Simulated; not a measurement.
Reactions of C$_{2}$H$_{6}$InNO (`[CH3][In]([NH2])[CH]=O`).

Gas-phase electronic energies from the program, PBE0-D4/def2-TZVP geometries. CCSD(T)/CBS adds triple-zeta CCSD(T) − MP2 to the extrapolated MP2 energy (def2 sets, frozen cores). This one scheme is used for every species, atoms too. Functionals use def2-TZVPP. B3LYP here is the variant with VWN-RPA as its local correlation; programs differ in this. No spin–orbit coupling; open shells (•) take unrestricted orbitals. Spin–orbit coupling would lower the free atoms: a little for C, O; strongly for In. Elements past krypton have def2 core potentials. For In, Te outer-core shells are correlated without core-valence functions, so the limit isn't a true one: a few kJ/mol of doubt a bond, and 10 to 20 or more in all where bonds break to atoms. Each species was taken in one conformer, which may not be the lowest.

| reaction | B3LYP-D4 (eV) | PBE0-D4 (eV) | r2SCAN-D4 (eV) | CCSD(T)/CBS(def2) (eV) |
| --- | --- | --- | --- | --- |
| `[CH3][In]([NH2])[CH]=O` + H₂O → `[CH3][In]([NH2])[OH]` + `C=O` | -0.57 | -0.53 | -0.58 | -0.64 |
| `[CH3][In]([NH2])[CH]=O` + `O[SiH2][TeH]` → `[CH3][In]([NH2])[SiH2][TeH]` + `O=CO` | -0.18 | -0.38 | -0.28 | -0.17 |
| `[CH3][In]([NH2])[CH]=O` + HCl → `[CH3][In]([NH2])[Cl]` + `C=O` | -1.60 | -1.62 | -1.62 | -1.66 |
| `[CH3][In]([NH2])[CH]=O` → 2 C• + 6 H• + In• + N• + O• | 39.76 | 39.79 | 39.80 | 39.93 |

Largest T1 diagnostic: 0.016, for `O=CO`.

Wall-clock times of runs on species here (2 to 13 atoms): PBE0-D4/def2-TZVPP single point (9 runs), 0.2 to 10 s each on 2 to 4 threads, plus one NVIDIA H100 GPU for one of the runs; PBE0-D4/def2-TZVP vibrational analysis (9 runs), 0.8 s to 3.1 min each on 2 to 4 threads, plus one NVIDIA H100 GPU for one of the runs. They ran on various AMD EPYC and Arm Neoverse processors (where recorded). Some hosts and some GPUs were shared with other jobs. The program was a development build.
